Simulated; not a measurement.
The structure below was handed to an optimiser as a first guess. [BH2]+ (intended: bonds B1–H2, B1–H3), every atom displaced at random, sigma 0.40 A.

```xyz
3

B     -0.0453     0.5060    -0.3484
H     -0.9805    -0.3776     0.1646
H      1.0258    -0.1284     0.1837
```
Charge +1, spin multiplicity 1.

Method: frozen-core CCSD(T)/def2-TZVP, restricted.

After 7 energy evaluations the energy has fallen by 69.3 kcal/mol and the intended bonds are there. Against the start: Newly counted as bonds: B1–H2 (1.39 → 1.18 Å). The end point (D∞h): minimum.

Final geometry:
```xyz
3

B      0.0000     0.0000     0.0000
H     -1.1685    -0.1412    -0.0138
H      1.1685     0.1412     0.0137
```

Bonds are judged by distance (1.2 times the sum of covalent radii, 1.32 for bridging hydrogen, 1.5 where pieces are held stiffly; atoms across a flat four-ring of two O, N, S or halogen bridges, and doubly bridged s-block atoms, are not joined).

The first relaxation and Hessian took around 24 core-seconds (rough).
